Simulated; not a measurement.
The numbers below are computed, except where a source is named.
Question: Coulomb parameter of the 5f shell of the thorium ion Th+ in the model configuration [Rn] 5f1 6d1 7s1, as a second difference U = [E(n + 0.25) + E(n - 0.25) - 2 E(n)] / (0.25)^2 with all orbitals relaxed. "Bare": the charge of the atom changes with n. "Screened": the 7s shell takes up the change at fixed total charge, which measures U(5f,5f) + U(7s,7s) - 2 U(5f,7s). Level of theory: scalar-relativistic Kohn-Sham, r2SCAN, spin-unpolarised, spherical densities, finite nucleus; meta-GGA in the generalised Kohn-Sham scheme; Fermi nuclear charge, rms radius 5.7848 fm (a radial shooting solver on a logarithmic mesh with Libxc functionals). Estimate both.

Answer: U(bare) = 9.871 eV, U(screened by 7s) = 2.220 eV, against the Slater integral F0(5f,5f) = 14.686 eV with frozen orbitals.

Time and hardware: 5 timed runs behind this took 0.24 to 0.26 s of wall time each (median 0.25 s), on one thread (processor not recorded).
